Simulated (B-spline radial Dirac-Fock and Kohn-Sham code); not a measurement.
Form factor and incoherent scattering function of Am⁴¹⁺

System: the Am⁴¹⁺ ion, configuration [Kr] 4d10 4f8.

Input of the calculation (task.json; shells as n, l, electrons):

```json
{"items": [{
  "Z": 95,
  "q": 41,
  "cfg": [[1, 0, 2], [2, 0, 2], [2, 1, 6], [3, 0, 2], [3, 1, 6], [3, 2, 10], [4, 0, 2], [4, 1, 6], [4, 2, 10], [4, 3, 8]],
  "A": 243,
  "rrms": 5.9048,
  "do": ["scatter"],
  "s": [0.0, 0.09, 0.11, 0.13, 0.16, 0.19, 0.23, 0.29, 0.35, 0.42, 0.52, 0.63, 0.77, 0.93, 1.14, 1.38, 1.68, 2.05, 2.5, 3.04, 3.71, 4.52, 5.5],
  "pz": [0, 0.1, 0.14, 0.18, 0.25, 0.34, 0.45, 0.62, 0.83, 1.1, 1.5, 2.1, 2.8, 3.8, 5.1, 6.9, 9.4, 13.0, 17.0, 23.0, 32.0],
  "hv_scatter": [1000, 2000, 8047.8, 10000, 17479.3, 50000, 100000, 500000]
}]}
```

Run with: `python xray_run.py task.json out`

Level of theory: relativistic Hartree-Fock (Dirac-Fock) wave functions, averaged over the configuration; a radial B-spline solver. f₀ is the Fourier transform of the spherical electron density, S the Waller-Hartree incoherent function, and s = sin θ/λ.

```csv
s (Å⁻¹),f₀,S
0,54.000,0.000
0.09,53.805,0.142
0.11,53.709,0.212
0.13,53.594,0.295
0.16,53.387,0.445
0.19,53.138,0.624
0.23,52.744,0.908
0.29,52.024,1.423
0.35,51.157,2.038
0.42,49.977,2.866
0.52,48.016,4.220
0.63,45.558,5.880
0.77,42.126,8.140
0.93,38.023,10.774
1.14,32.765,14.107
1.38,27.441,17.591
1.68,22.258,21.443
2.05,18.041,25.587
2.5,15.065,29.894
3.04,12.759,34.040
3.71,10.316,37.835
4.52,7.837,41.096
5.5,5.950,43.938
```

f₀ starts at the number of electrons, 54, and has fallen to half at s ≈ 1.41 Å⁻¹. The sum of ⟨r²⟩ over the electrons is 3.277 bohr².
